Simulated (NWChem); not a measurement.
System: C$_{2}$H$_{6}$Al$_{2}$Cl$_{4}$O$_{2}$; SMILES of its parts C[O][Al]([Cl])[Cl].C[O][Al]([Cl])[Cl]

```xyz
16

Al     0.0000     0.0000     1.3915
Al     0.0000     0.0000    -1.3947
O      1.1991    -0.0078    -0.0016
C      2.5826     0.3302    -0.0018
H      2.8130     0.9266     0.8925
H      3.1899    -0.5861    -0.0053
H      2.8113     0.9324    -0.8928
Cl     0.1752     1.7900     2.4794
Cl    -0.1752    -1.7900     2.4794
O     -1.1991     0.0078    -0.0016
C     -2.5826    -0.3302    -0.0018
H     -2.8113    -0.9324    -0.8928
H     -2.8130    -0.9266     0.8925
H     -3.1899     0.5861    -0.0053
Cl     0.1770     1.7898    -2.4828
Cl    -0.1770    -1.7898    -2.4828
```
Atoms are numbered in this order, from 1.

All runs: NWChem. All runs use the structure optimised with PBE0/def2-SVP. Not confirmed as a minimum by frequencies. Vzz is the largest principal value of the second derivative of the potential at the nucleus (NWChem prints the opposite sign); η is the asymmetry. Non-relativistic.

Q: Predict the results for B3LYP/def2-SVP. Quantities: Vzz Al2 (a.u.); η Al2; Vzz O10 (a.u.); η O10; Vzz Cl16 (a.u.); η Cl16.

A: 
| Property | Result |
|---|---|
| Vzz Al2 (a.u.) | 0.271 |
| η Al2 | 0.57 |
| Vzz O10 (a.u.) | 1.382 |
| η O10 | 0.72 |
| Vzz Cl16 (a.u.) | 1.278 |
| η Cl16 | 0.17 |
